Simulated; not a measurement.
Series C5H4MeRu(CO)2X: PBE-D4/def2-TZVP single points on relaxed structures, gas phase. Core potentials for Ru, no spin–orbit coupling. A negative affinity means that the extra electron isn't bound at that geometry and level; within about 0.2 eV of zero the sign isn't settled. Binding counts from free atoms in the multiplicity of their measured ground term, without zero-point energy. Singlets are spin-restricted. Sets without diffuse functions give affinities that are too small. Names give formal oxidation states. A dash marks a value that wasn't run or was left out as unsound. The structures are stationary points that may keep the symmetry of their start. Remarks come from the PBE and PBE0 runs and from stability tests at other levels; not every state was tested. A HOMO above zero means that the electron is unbound at that level and held by the basis, or that self-interaction error raises the level; the energy of removing that electron tells which. HOMO above LUMO (over both spins in singlets and doublets, within one spin in higher multiplets; at PBE or PBE0), or a gap under 0.15 eV within one spin, warns that the state may not be the lowest or that an electron is smeared out.

```tsv
species	atoms	state	geometry	HOMO (eV)	LUMO (eV)	gap (eV)	vertical IE (eV)	vertical EA (eV)	binding per atom (eV)	lowest of the spins relaxed	point group (within 0.1 Å)	remarks
Ru(C5H4Me)(CO)2(SH) (C8H8O2RuS)	20	singlet	PBE-D4/def2-SVP	-4.60	-2.29	2.32	7.24	0.03	5.10	singlet, of singlet/triplet	–	HOMO above zero (-1 doublet)
Ru(C5H4Me)(CO)2(CN) (C9H7NO2Ru)	20	singlet	r2SCAN-D4/def2-SVP	-6.06	-2.39	3.67	8.56	0.09	5.42	singlet, of singlet/triplet	–	HOMO above zero (-1 doublet)
Ru(C5H4Me)(CO)2(CHO) (C9H8O3Ru)	21	singlet	PBE-D4/def2-SVP	-5.02	-2.16	2.87	7.56	–	5.28	singlet, of singlet/triplet	–	–
Ru(C5H4Me)(CO)2(SiH3) (C8H10O2RuSi)	22	singlet	PBE0-D4/def2-SVP	-5.73	-1.81	3.92	8.08	-0.40	4.92	singlet, of singlet/triplet	–	HOMO above zero (-1 doublet), gap within one spin near zero at PBE or PBE0 (-1 doublet)
Ru(C5H4Me)(CO)2(GeH3) (C8H10GeO2Ru)	22	singlet	r2SCAN-D4/def2-SVP	-5.73	-1.86	3.86	–	–	4.87	–	–	HOMO above zero (-1 doublet), gap within one spin near zero at PBE or PBE0 (-1 doublet)
Ru(C5H4Me)(CO)2(COMe) (C10H10O3Ru)	24	singlet	PBE-D4/def2-SVP	-4.97	-1.98	2.98	7.39	-0.24	5.17	singlet, of singlet/triplet	–	HOMO above zero (-1 doublet)
```

(1) Estimate the rows for Ru(C5H4Me)(CO)2(OH) (C8H8O3Ru) (singlet, r2SCAN-D4/def2-SVP geometry); Ru(C5H4Me)(CO)2(SCN) (C9H7NO2RuS) (singlet, r2SCAN-D4/def2-SVP geometry); Ru(C5H4Me)(CO)2(vinyl) (C10H10O2Ru) (singlet, PBE-D4/def2-SVP geometry).

(1) 
```
                            species  atoms    state            geometry  HOMO (eV)  LUMO (eV)  gap (eV)  vertical IE (eV)  vertical EA (eV)  binding per atom (eV)  lowest of the spins relaxed  point group (within 0.1 Å)                       remarks
     Ru(C5H4Me)(CO)2(OH) (C8H8O3Ru)     20  singlet  r2SCAN-D4/def2-SVP      -4.61      -2.17      2.44              7.33             -0.15                   5.15  singlet, of singlet/triplet                           –  HOMO above zero (-1 doublet)
  Ru(C5H4Me)(CO)2(SCN) (C9H7NO2RuS)     21  singlet  r2SCAN-D4/def2-SVP      -5.43      -2.92      2.51                 –                 –                   5.32                            –                           –                             –
Ru(C5H4Me)(CO)2(vinyl) (C10H10O2Ru)     23  singlet     PBE-D4/def2-SVP      -5.34      -1.88      3.46                 –                 –                   5.14                            –                           –  HOMO above zero (-1 doublet)
```

The gap (eV) runs from 2.32 (Ru(C5H4Me)(CO)2(SH)) to 3.92 (Ru(C5H4Me)(CO)2(SiH3)). The vertical IE (eV) runs from 7.24 (Ru(C5H4Me)(CO)2(SH)) to 8.56 (Ru(C5H4Me)(CO)2(CN)). The vertical EA (eV) runs from -0.40 (Ru(C5H4Me)(CO)2(SiH3)) to 0.09 (Ru(C5H4Me)(CO)2(CN)).

Wall-clock times, where recorded: PBE-D4/def2-TZVP single point (26 runs, 20 to 24 atoms), 3.5 to 37 s each on 2 to 4 threads, plus one NVIDIA H100 GPU for 8 of the runs; PBE0-D4/def2-TZVP single point (9 runs, 20 to 24 atoms), 2.8 to 55 s each on 2 to 4 threads, plus one NVIDIA H100 GPU for 2 of the runs; PBE-D4/def2-SVP relaxation (4 runs, 20 to 24 atoms), 15 s to 1.9 min each on 2 to 4 threads, plus one NVIDIA H100 GPU for 2 of the runs; PBE0-D4/def2-SVP relaxation (22 atoms), 61 s on 4 threads; r2SCAN-D4/def2-SVP relaxation (4 runs, 20 to 22 atoms), 43 to 95 s each on 4 threads. They ran on 2 to 4 threads of various AMD EPYC and Arm Neoverse processors, plus one NVIDIA H100 GPU for 12 of the runs. Launch command of the longest: `dft run in.yaml --threads 4 --pin off --events-out ev --progress --plain --max-ram 6963MiB`. Each time covers all that its run computed. The hosts and some GPUs were shared, so the times are rough. The program was a development build.
